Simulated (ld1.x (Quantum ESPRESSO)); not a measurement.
# europium (Eu): ultrasoft pseudisation with LDA (PZ), scalar-relativistic reference atom.

```
Element                 : Eu
Generator               : ld1.x (Quantum ESPRESSO) 7.5
Type                    : ultrasoft
Functional              : LDA (PZ)
Relativity              : scalar-relativistic
Frozen core             : [Kr] 4d10
Valence charge          : 17
Reference configuration : 4f7 5s2 5p6 5d0 6s1 6p0 (charge +1)
Partial waves           : 5s (bound): rcut 2.05, rcutus 2.70 bohr; 6s (bound): rcut 2.05, rcutus 2.70 bohr; 5p (bound): rcut 2.65, rcutus 3.00 bohr; 6p (bound, empty): rcut 2.65, rcutus 3.00 bohr; 5d (bound, empty): rcut 2.20, rcutus 2.50 bohr; 5d channel at 0.2 Ry: rcut 2.20, rcutus 2.50 bohr; 4f (bound): rcut 0.60, rcutus 0.70 bohr; 4f channel at 0.35 Ry: rcut 0.60, rcutus 0.70 bohr
Local potential         : all-electron potential smoothed inside 2.15 bohr (lloc = -1)
Core correction         : a·sin(br)/r model core, default radius (core density twice the valence density)
Augmentation charge     : built from norm-conserving waves at rcut, not smoothed further
```

**Question.** Is a potential produced?

**Answer.** No. ld1.x (Quantum ESPRESSO) 7.5 stopped with "chargeps: negative rho": the pseudo-density turned negative during the self-consistent test, most likely because a state had been found with a wrong node count and its wave set to zero before. Before that it printed "Warning: n=2, l=1 expected 0 nodes, found 1".

Timing: the run behind this lasted 0.83 s of wall time on one thread (processor not recorded).
